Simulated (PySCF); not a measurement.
## Electric field gradients and quadrupole coupling constants

Compound: C8H16N2.
Geometry (GFN2-xTB, Å), atoms numbered from 1 in this order:
```
atom  x, y, z in Å
C1     4.377    0.366   -0.022
C2     3.094    1.061    0.432
C3     1.891    0.374   -0.122
N4     1.025   -0.127    0.648
N5     0.021   -0.886    0.331
C6    -1.189   -0.564    0.140
C7    -1.673    0.862    0.064
C8    -1.652    1.374   -1.378
C9    -2.190   -1.669   -0.024
C10   -2.998   -1.889    1.256
H11    5.248    0.880    0.376
H12    4.446    0.361   -1.108
H13    4.392   -0.663    0.328
H14    3.031    1.063    1.521
H15    3.105    2.097    0.081
H16    1.819    0.310   -1.212
H17   -1.020    1.488    0.679
H18   -2.689    0.928    0.456
H19   -2.284    0.756   -2.013
H20   -2.015    2.398   -1.422
H21   -0.639    1.350   -1.775
H22   -2.870   -1.421   -0.843
H23   -1.660   -2.589   -0.276
H24   -2.332   -2.130    2.081
H25   -3.697   -2.711    1.122
H26   -3.563   -0.997    1.519
```

Field gradients from the PBE0/pcSseg-1 density (PySCF, non-relativistic), principal values in atomic units, ordered |Vxx| ≤ |Vyy| ≤ |Vzz|:

```tsv
atom	Vxx	Vyy	Vzz
N4	0.4114	0.6904	-1.1018
N5	0.3743	0.6825	-1.0568
```

**Question.** Find the asymmetry η = (Vxx − Vyy)/Vzz and the couplings χ = eQV/h (234.96 MHz × Q in barn × V in au), with Q(14N) = 0.02044 b.

**Answer.** 
```csv
atom,environment,nucleus,η,χzz (MHz),χxx (MHz),χyy (MHz)
N4,C=N nitrogen,14N,0.25,-5.29,1.98,3.32
N5,C=N nitrogen,14N,0.29,-5.08,1.80,3.28
```

**Question.** What is Vzz at N5 in SI units (1 au = 9.71736 × 10²¹ V/m²)?

**Answer.** -1.0568 au = -10.269 × 10²¹ V/m².

Were the hydrogens deuterons (Q(2H) = 0.00286 b), χzz would run from 200 kHz (H17 and H16) to 213 kHz (H11, H25 and H26).

The structure is a single GFN2-xTB conformer in the gas phase; no vibrational or solvent corrections. GFN2-xTB bond lengths can be off by several hundredths of an ångström, more for odd bonds, and the gradients follow them. A larger basis could move these couplings by a tenth or more.

The run behind these numbers computed NMR shieldings as well. The run took 59 s of wall time (with the writing of density and orbital grids) on one thread of an Arm Neoverse V2 (shared host), and the process peaked at 1.1 GiB of memory.
